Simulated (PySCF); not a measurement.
Isomers C₃H₇ClO₃Si:

A. `COC(=O)OC[SiH2]Cl`
B. SMILES CO[Si](Cl)(C=O)OC
C. `InChI=1S/C3H7ClO3Si/c1-6-2-3(5)7-8-4/h2,8H2,1H3`
D. SMILES O(C)[Si@H](Cl)OC(C)=O

Spectrum 1. 1H NMR (300 MHz, computed): δ 5.48 (s, 1H), 3.86 (s, 3H), 2.14 (s, 3H). 13C{1H} NMR (computed): δ 175.0 (C), 51.2 (CH3), 23.8 (CH3).

Spectrum 2. 1H NMR (300 MHz, computed): δ 5.60 (s, 2H), 4.22 (s, 2H), 3.71 (s, 3H). 13C{1H} NMR (computed): δ 176.9 (C), 73.0 (CH2), 59.8 (CH3).

Spectrum 3. 1H NMR (300 MHz, computed): δ 5.62 (t, 2H), 4.22 (s, 3H), 4.13 (t, 2H). 13C{1H} NMR (computed): δ 168.6 (C), 62.6 (CH2), 56.9 (CH3).

Spectrum 4. 1H NMR (300 MHz, computed): δ 11.51 (s, 1H), 4.01 (s, 6H). 13C{1H} NMR (computed): δ 242.5 (CH), 53.6 (CH3).

- structure optimised with GFN2-xTB
- GIAO PBE0/pcSseg-1 shieldings
- code: PySCF 2.14
- averaged over atoms made equivalent by symmetry, fast rotation or ring inversion, single conformer, relativity neglected, isolated molecule

δ = σ(ref) − σ, references computed at the same level: 1H (31.72 ppm), 13C (186.93 ppm) against TMS. Where no couplings were computed, multiplicities follow the n + 1 count of equivalent neighbours, and m marks all less simple cases (inequivalent or close neighbours, rings, F or P nearby). Shifts are as computed. Against solution values, carbons near 30 ppm lie about +3 ppm off and those near 130 ppm about +5 ppm. Of 1309 compounds with measured shifts, 239 miss one by over three times the rms of a fit or turn the order of signals round; such compounds aren't used in these exercises.

**Question.** Which spectrum belongs to which compound?

**Answer.** 1–D, 2–C, 3–A, 4–B.

- Spectrum 1 (D): 3 13C signals; δC 51.2 is a methyl carbon bonded to O; δC 23.8 is a methyl carbon α to a carbonyl.
- Spectrum 2 (C): 3 13C signals; δC 73.0 is an sp3 CH2 bonded to O, α to a carbonyl; δC 59.8 is a methyl carbon bonded to O.
- Spectrum 3 (A): 3 13C signals; δC 168.6 is a carbonate carbon; δC 62.6 is an sp3 CH2 bonded to O and Si.
- Spectrum 4 (B): 2 13C signals; δC 53.6 is a methyl carbon bonded to O; δH 4.01 is the hydrogen on a methyl carbon bonded to O.

Cost: 4 timed runs behind this (PBE0/pcSseg-1 NMR shielding; inputs of 15 atoms) took 52 to 67 s of wall time each, on one thread of Arm Neoverse N1. The hosts were shared with other jobs, which can slow a run.
